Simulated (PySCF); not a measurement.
Method: PySCF with B3LYP-D3(BJ)/def2-TZVP // PBE-D3(BJ)/def2-SVP. All species are isolated molecules in the gas phase. One relaxed conformer stands for a flexible species; it need not be the lowest. B3LYP has the VWN-RPA correlation part, as in Gaussian. 

Reference species: [Ti(CH3)2(Br)2] (neutral, multiplicity 1).

* **HOMO–LUMO gap**: 5.27 eV
* **HOMO**: -8.19 eV
* **coordination number**: 4

After one change: the HOMO–LUMO gap decreases by 0.41 eV; the HOMO falls by 0.12 eV; the coordination number is nearly the same.

**Question.** Which change was made? The new species is one of these.
A. [Ti(CH3)(Br)3]
B. [Ti(CH3)3(Br)]
C. [Ti(CH3)4]
D. [Ti(Br)4]

**Answer.** A, [Ti(CH3)(Br)3]
